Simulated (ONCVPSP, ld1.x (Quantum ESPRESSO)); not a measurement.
Pseudopotentials across the periodic table

Generated with ld1.x 7.5 (TM, RRKJ, ultrasoft, PAW), atompaw 4.2 or ONCVPSP 4.0.1. The cutoff is in Ry: for ld1.x and atompaw files where the sum of valence levels is converged to 10 mRy in a Bessel basis, for ONCV files where the hardest occupied wave has 1 mHa per electron of residual kinetic energy. The error is the largest all-electron minus pseudo excitation energy over each file’s own test configurations (ionisations up to +4, promotions, holes and added fractions of an electron), all of which were solved. The labels leave out finer settings (local radius, basis sizes, second energies), which also bear on the numbers. Spin-polarised tests are not counted. The rows are a selection from randomly drawn settings: files with unsolved tests, undetermined cutoffs or missed reference levels are left out.

A true bound ghost makes a file unfit for plane-wave use even where its test errors are small: the radial tests pick states by their node count and pass the ghost by.

```tsv
element	potential	cutoff (Ry)	largest error (meV)	bound ghosts
Ni	ONCV, LDA (Perdew-Wang 92), scalar-relativistic, rc 2.10/1.85/1.25 (spd), local smoothed, core correction no, reference 3d8 4s1.5, qcut 3.6/4.7/10, projectors 1/2/2	100	-50	s
Cu	PAW, PBE, scalar-relativistic, rc 2.40/2.20/1.15/1.80 (spdf), local smoothed, core correction yes, reference 3d10 4s0 4p1	110	-81	none
Zn	RRKJ, LDA (PZ), scalar-relativistic, rc 2.30/2.80/1.40 (spd), local s, core correction no, reference 3d10 4s1.75 4p0.25	110	-1262	none
Tc	ultrasoft, PBE, scalar-relativistic, rc 1.80/1.25/1.40 (spd), local smoothed, core correction yes, reference 4s2 4p6 4d5 5s2 5p0	100	-20	none
Tm	TM semilocal, PBE, scalar-relativistic, rc 3.35/4.20/2.40 (spd), local p, core correction no, reference 5d1 6s2 6p0	18	+195	none
```

(1) Fill in the row for Po: ultrasoft, PBEsol, scalar-relativistic, rc 2.10/2.55 (sp), local smoothed, core correction yes, reference 6s1.75 6p4.25.

(2) Fill in the row for Sr: ONCV, LDA (Perdew-Zunger), scalar-relativistic, rc 2.45/2.90/2.45 (spd), local d, core correction yes, reference 4s2 4p6 5s1.5 5p0.5, qcut 6.4/4.5/3.9, projectors 2/2/0.

(3) Fill in the row for W: ONCV, PBE, scalar-relativistic, rc 1.80/1.75/2.80 (spd), local smoothed, core correction yes, reference 5s2 5p6 5d4 6s2, qcut 7.4/8.1/4.8, projectors 2/2/2.

Results:

(1) cutoff 8 Ry, largest error -424 meV, bound ghosts: none.

(2) cutoff 20 Ry, largest error -2.6 meV, bound ghosts: none.

(3) cutoff 39 Ry, largest error -87 meV, bound ghosts: none.

Run times: 8 timed runs behind this took 1.5 to 7.6 s of wall time each (median 2.3 s), on one thread (processor not recorded).
